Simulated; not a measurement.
**Nudged elastic band run: C$_{2}$H$_{8}$O$_{2}$Si**

The input (input.yaml):

```yaml
crystal:
  periodic: [false, false, false]
  atoms:
    - { symbol: O, position_ang: [-1.115398, 1.874597, 1.048955] }
    - { symbol: C, position_ang: [-0.813101, 0.506372, 0.907785] }
    - { symbol: C, position_ang: [0.396767, 0.318962, -0.012608] }
    - { symbol: O, position_ang: [0.171789, 1.049142, -1.238702] }
    - { symbol: Si, position_ang: [0.885177, -1.495499, -0.397519] }
    - { symbol: H, position_ang: [-0.963737, 2.244514, 0.152778] }
    - { symbol: H, position_ang: [-0.604023, 0.083408, 1.914276] }
    - { symbol: H, position_ang: [-1.680554, -0.075771, 0.490426] }
    - { symbol: H, position_ang: [1.266456, 0.826535, 0.460484] }
    - { symbol: H, position_ang: [-0.514956, 0.564019, -1.73865] }
    - { symbol: H, position_ang: [1.003934, -2.325254, 0.853178] }
    - { symbol: H, position_ang: [-0.195141, -2.079067, -1.273887] }
    - { symbol: H, position_ang: [2.183287, -1.52656, -1.151515] }
basis:
  gaussian: { orbitals: def2-SVP }
hamiltonian:
  xc: pbe
  dispersion: d4
neb:
  order_check: false
  images: 7
  f_tol: 0.05
  max_iterations: 60
  final_atoms:
    - { symbol: O, position_ang: [-1.23723414, 1.83550195, 1.30868604] }
    - { symbol: C, position_ang: [-1.0530996, 0.51372591, 0.82066327] }
    - { symbol: C, position_ang: [0.26851911, 0.23142162, 0.23560881] }
    - { symbol: O, position_ang: [0.24870954, 1.03972679, -1.29109417] }
    - { symbol: Si, position_ang: [0.85454184, -1.48598864, -0.14999052] }
    - { symbol: H, position_ang: [-0.34006507, 2.09391596, 1.60387332] }
    - { symbol: H, position_ang: [-1.11673014, -0.26288296, 1.6391574] }
    - { symbol: H, position_ang: [-1.94444452, 0.30918668, 0.17111737] }
    - { symbol: H, position_ang: [1.20416211, 1.15873785, -1.46902038] }
    - { symbol: H, position_ang: [-0.11775225, 0.50969492, -2.03959361] }
    - { symbol: H, position_ang: [1.14061097, -2.20557578, 1.13987118] }
    - { symbol: H, position_ang: [-0.02615471, -2.39885053, -1.00816208] }
    - { symbol: H, position_ang: [2.13943685, -1.37321576, -0.94611564] }
  initial_path:
    images:
      - { positions_ang: [[-1.115398, 1.874597, 1.048955], [-0.813101, 0.506372, 0.907785], [0.396767, 0.318962, -0.012608], [0.171789, 1.049142, -1.238702], [0.885177, -1.495499, -0.397519], [-0.963737, 2.244514, 0.152778], [-0.604023, 0.083408, 1.914276], [-1.680554, -0.075771, 0.490426], [1.266456, 0.826535, 0.460484], [-0.514956, 0.564019, -1.73865], [1.003934, -2.325254, 0.853178], [-0.195141, -2.079067, -1.273887], [2.183287, -1.52656, -1.151515]] }
      - { positions_ang: [[-1.09708766, 1.83581312, 1.08216176], [-0.82660156, 0.47589254, 0.8991736], [0.39063756, 0.30292015, -0.00948805], [0.20108944, 1.06456843, -1.21525802], [0.88667918, -1.51010916, -0.38153885], [-0.92013106, 2.25270046, 0.20945795], [-0.64204756, 0.02412102, 1.89255356], [-1.68730433, -0.04662064, 0.45111585], [1.22882173, 0.93638702, 0.29696565], [-0.50044991, 0.59452114, -1.72698314], [1.00458973, -2.31737046, 0.88556233], [-0.18578667, -2.10351261, -1.23486616], [2.1680911, -1.543913, -1.13385547]] }
      - { positions_ang: [[-1.07877731, 1.79702924, 1.11536851], [-0.84010213, 0.44541309, 0.89056221], [0.38450812, 0.2868783, -0.00636811], [0.23038989, 1.07999486, -1.19181404], [0.88818137, -1.52471932, -0.36555869], [-0.87652512, 2.26088692, 0.2661379], [-0.68007212, -0.03516596, 1.87083112], [-1.69405466, -0.01747028, 0.41180571], [1.19118746, 1.04623904, 0.13344729], [-0.48594382, 0.62502328, -1.71531628], [1.00524547, -2.30948693, 0.91794665], [-0.17643234, -2.12795822, -1.19584533], [2.15289521, -1.56126601, -1.11619594]] }
      - { positions_ang: [[-1.06046697, 1.75824535, 1.14857527], [-0.85360269, 0.41493363, 0.88195081], [0.37837868, 0.27083645, -0.00324816], [0.25969033, 1.09542128, -1.16837007], [0.88968355, -1.53932949, -0.34957854], [-0.83291918, 2.26907338, 0.32281785], [-0.71809668, -0.09445294, 1.84910868], [-1.70080499, 0.01168008, 0.37249556], [1.15355319, 1.15609106, -0.03007106], [-0.47143773, 0.65552542, -1.70364942], [1.0059012, -2.30160339, 0.95033098], [-0.16707802, -2.15240383, -1.15682449], [2.13769931, -1.57861901, -1.09853642]] }
      - { positions_ang: [[-1.04215662, 1.71946147, 1.18178203], [-0.86710325, 0.38445418, 0.87333941], [0.37224923, 0.2547946, -0.00012821], [0.28899077, 1.11084771, -1.14492609], [0.89118573, -1.55393965, -0.33359838], [-0.78931324, 2.27725984, 0.3794978], [-0.75612124, -0.15373992, 1.82738624], [-1.70755533, 0.04083044, 0.33318542], [1.11591892, 1.26594308, -0.19358941], [-0.45693163, 0.68602756, -1.69198256], [1.00655693, -2.29371985, 0.9827153], [-0.15772369, -2.17684944, -1.11780366], [2.12250342, -1.59597201, -1.08087689]] }
      - { positions_ang: [[-1.090926, 1.74847159, 1.21350803], [-0.91360234, 0.41677211, 0.86017037], [0.3463167, 0.24895135, 0.05880604], [0.27892046, 1.09306748, -1.18146811], [0.88202476, -1.5369519, -0.28769642], [-0.6770012, 2.23142387, 0.68559168], [-0.84627346, -0.18102568, 1.78032903], [-1.76677763, 0.1079195, 0.29266841], [1.13797972, 1.23914177, -0.51244715], [-0.37213679, 0.6419444, -1.77888532], [1.04007044, -2.27168384, 1.02200427], [-0.12483144, -2.23234971, -1.09039326], [2.12673678, -1.54028295, -1.04718658]] }
      - { positions_ang: [[-1.13969538, 1.77748171, 1.24523404], [-0.96010143, 0.44909004, 0.84700134], [0.32038417, 0.24310811, 0.1177403], [0.26885016, 1.07528725, -1.21801013], [0.87286379, -1.51996414, -0.24179445], [-0.56468916, 2.1855879, 0.99168556], [-0.93642569, -0.20831144, 1.73327182], [-1.82599993, 0.17500856, 0.25215139], [1.16004052, 1.21234046, -0.83130489], [-0.28734194, 0.59786124, -1.86578808], [1.07358395, -2.24964782, 1.06129324], [-0.0919392, -2.28784998, -1.06298287], [2.13097014, -1.48459389, -1.01349626]] }
      - { positions_ang: [[-1.18846476, 1.80649183, 1.27696004], [-1.00660051, 0.48140797, 0.8338323], [0.29445164, 0.23726486, 0.17667455], [0.25877985, 1.05750702, -1.25455215], [0.86370281, -1.50297639, -0.19589248], [-0.45237711, 2.13975193, 1.29777944], [-1.02657791, -0.2355972, 1.68621461], [-1.88522222, 0.24209762, 0.21163438], [1.18210131, 1.18553916, -1.15016263], [-0.2025471, 0.55377808, -1.95269085], [1.10709746, -2.2276118, 1.10058221], [-0.05904695, -2.34335026, -1.03557247], [2.13520349, -1.42890482, -0.97980595]] }
      - { positions_ang: [[-1.23723414, 1.83550195, 1.30868604], [-1.0530996, 0.51372591, 0.82066327], [0.26851911, 0.23142162, 0.23560881], [0.24870954, 1.03972679, -1.29109417], [0.85454184, -1.48598864, -0.14999052], [-0.34006507, 2.09391596, 1.60387332], [-1.11673014, -0.26288296, 1.6391574], [-1.94444452, 0.30918668, 0.17111737], [1.20416211, 1.15873785, -1.46902038], [-0.11775225, 0.50969492, -2.03959361], [1.14061097, -2.20557578, 1.13987118], [-0.02615471, -2.39885053, -1.00816208], [2.13943685, -1.37321576, -0.94611564]] }
```

Command:

```bash
$ dft run input.yaml --threads 2 --pin off --max-ram 3072MiB --backend cpu --events-out ev --progress --plain --runs-dir out
```

Output, in part (warnings, iteration lines, the closing report on the highest movable image, with atoms numbered from 0):

```
NEB end point (image 0): max|allowed force component| = 7.234e-3 eV/Å (the criterion of neb.relax_end_points is 1.000e-2)
NEB end point (image 8): max|allowed force component| = 1.932e-2 eV/Å (the criterion of neb.relax_end_points is 1.000e-2)
NEB iter   1: max|band force component| = 2.001e1 eV/Å  barrier→ = 6.3623 eV  barrier← = 3.0742 eV  Δτ_max = 0.2000 Å  (262 SCF iters)
NEB iter   2: max|band force component| = 3.383e0 eV/Å  barrier→ = 3.8473 eV  barrier← = 0.5591 eV  Δτ_max = 0.2000 Å  (229 SCF iters)
NEB iter   3: max|band force component| = 2.195e0 eV/Å  barrier→ = 3.7538 eV  barrier← = 0.4657 eV  Δτ_max = 0.1978 Å  (215 SCF iters)
NEB iter   4: max|band force component| = 1.633e0 eV/Å  barrier→ = 3.5619 eV  barrier← = 0.2737 eV  Δτ_max = 0.1952 Å  (227 SCF iters)
NEB iter   5: max|band force component| = 1.415e0 eV/Å  barrier→ = 3.3580 eV  barrier← = 0.0699 eV  Δτ_max = 0.1975 Å  (227 SCF iters)
NEB iter   6: max|band force component| = 7.429e-1 eV/Å  barrier→ = 3.3207 eV  barrier← = 0.0326 eV  Δτ_max = 0.1994 Å  (210 SCF iters)
NEB iter   7: max|band force component| = 1.021e0 eV/Å  barrier→ = 3.3080 eV  barrier← = 0.0198 eV  Δτ_max = 0.0986 Å  (225 SCF iters)
NEB iter   8: max|band force component| = 5.441e-1 eV/Å  barrier→ = 3.3007 eV  barrier← = 0.0125 eV  Δτ_max = 0.1014 Å  (205 SCF iters)
NEB iter   9: max|band force component| = 3.097e-1 eV/Å  barrier→ = 3.2991 eV  barrier← = 0.0109 eV  CI = image 7  Δτ_max = 0.0990 Å  (210 SCF iters)
NEB iter  10: max|band force component| = 1.786e-1 eV/Å  barrier→ = 3.2964 eV  barrier← = 0.0082 eV  CI = image 7  Δτ_max = 0.1020 Å  (206 SCF iters)
NEB iter  11: max|band force component| = 1.975e-1 eV/Å  barrier→ = 3.2950 eV  barrier← = 0.0068 eV  CI = image 7  Δτ_max = 0.0502 Å  (208 SCF iters)
NEB iter  12: max|band force component| = 1.739e-1 eV/Å  barrier→ = 3.2928 eV  barrier← = 0.0047 eV  CI = image 7  Δτ_max = 0.0502 Å  (213 SCF iters)
NEB iter  13: max|band force component| = 1.495e-1 eV/Å  barrier→ = 3.2920 eV  barrier← = 0.0038 eV  CI = image 7  Δτ_max = 0.0500 Å  (212 SCF iters)
NEB iter  14: max|band force component| = 1.648e-1 eV/Å  barrier→ = 3.2918 eV  barrier← = 0.0037 eV  CI = image 7  Δτ_max = 0.0250 Å  (212 SCF iters)
NEB iter  15: max|band force component| = 1.632e-1 eV/Å  barrier→ = 3.2916 eV  barrier← = 0.0035 eV  CI = image 7  Δτ_max = 0.0251 Å  (217 SCF iters)
NEB iter  16: max|band force component| = 1.739e-1 eV/Å  barrier→ = 3.2916 eV  barrier← = 0.0034 eV  CI = image 7  Δτ_max = 0.0125 Å  (212 SCF iters)
NEB iter  17: max|band force component| = 1.408e-1 eV/Å  barrier→ = 3.2915 eV  barrier← = 0.0034 eV  CI = image 7  Δτ_max = 0.0125 Å  (217 SCF iters)
NEB iter  18: max|band force component| = 1.573e-1 eV/Å  barrier→ = 3.2915 eV  barrier← = 0.0034 eV  CI = image 7  Δτ_max = 0.0251 Å  (203 SCF iters)
NEB iter  19: max|band force component| = 9.763e-2 eV/Å  barrier→ = 3.2915 eV  barrier← = 0.0033 eV  CI = image 7  Δτ_max = 0.0503 Å  (207 SCF iters)
NEB iter  20: max|band force component| = 1.869e-1 eV/Å  barrier→ = 3.2915 eV  barrier← = 0.0033 eV  CI = image 7  Δτ_max = 0.0251 Å  (198 SCF iters)
NEB iter  21: max|band force component| = 1.022e-1 eV/Å  barrier→ = 3.2915 eV  barrier← = 0.0033 eV  CI = image 7  Δτ_max = 0.0251 Å  (202 SCF iters)
NEB iter  22: max|band force component| = 2.896e-2 eV/Å  barrier→ = 3.2915 eV  barrier← = 0.0033 eV  CI = image 7  Δτ_max = 0.0000 Å  (413 SCF iters)
Total energy: -14153.59996543 eV, -520.1352050750 hartree
Atom 0 at    -1.246839     1.822517     1.320318 Å, force     0.000204     0.000075    -0.000307 eV/Å
Atom 1 at    -1.057109     0.502544     0.834497 Å, force    -0.001207    -0.000493     0.000949 eV/Å
Atom 2 at     0.259819     0.218311     0.248597 Å, force     0.000888     0.003328    -0.000804 eV/Å
Atom 3 at     0.207824     1.052863    -1.350430 Å, force    -0.001462    -0.000884    -0.000162 eV/Å
Atom 4 at     0.823841    -1.502734    -0.168347 Å, force     0.000866    -0.002417    -0.000593 eV/Å
Atom 5 at    -0.348909     2.093328     1.602023 Å, force    -0.000180    -0.000154    -0.000028 eV/Å
Atom 6 at    -1.091494    -0.271473     1.660910 Å, force    -0.000195    -0.000382     0.000767 eV/Å
Atom 7 at    -1.953663     0.277454     0.203319 Å, force     0.000423    -0.000140    -0.000011 eV/Å
Atom 8 at     1.136667     1.361215    -1.345664 Å, force     0.001634     0.000723     0.000328 eV/Å
Atom 9 at     0.129933     0.433908    -2.110608 Å, force    -0.000290     0.000022    -0.000638 eV/Å
Atom 10 at     1.232856    -2.188409     1.107645 Å, force    -0.000283    -0.000082     0.000021 eV/Å
Atom 11 at    -0.108755    -2.453079    -0.919346 Å, force    -0.000262     0.000440    -0.000068 eV/Å
Atom 12 at     2.036330    -1.381048    -1.067913 Å, force    -0.000136    -0.000037     0.000543 eV/Å
Dipole moment:     0.319289     0.089393    -0.709623 e Å
```

The run converged. Neighbouring images differ by up to 2.6 eV, so the band resolves the path poorly. The top lies less than 8 meV above the higher end, about what the thresholds resolve: that end is a shoulder or a very shallow well. A vibrational analysis at the climbing image gives one clearly imaginary mode, 136i cm⁻¹: a first-order saddle point. The orbitals stay closed-shell, which can raise the energy where a bond breaks towards radicals; this wasn't checked here.

Final band (atoms are numbered from 1 in the order of the input):

| image | path coordinate (Å) | energy (eV) | C3–H9 (Å) | O4–H9 (Å) |
| --- | --- | --- | --- | --- |
| 0 | 0.00 | 0.00 | 1.11 | 2.03 |
| 1 | 0.74 | 0.11 | 1.11 | 2.03 |
| 2 | 1.48 | 0.23 | 1.12 | 2.03 |
| 3 | 2.22 | 0.23 | 1.13 | 2.11 |
| 4 | 2.97 | 0.21 | 1.12 | 2.11 |
| 5 | 3.72 | 0.66 | 1.11 | 1.90 |
| 6 | 4.46 | 3.23 | 1.36 | 1.22 |
| 7 | 5.21 | 3.29 | 2.15 | 0.98 |
| 8 | 5.65 | 3.29 | 2.15 | 0.98 |

Run time: 2.9 min on 2 threads of Intel(R) Xeon(R) 6975P-C (Granite Rapids), on a shared host, peak memory 0.17 GiB.
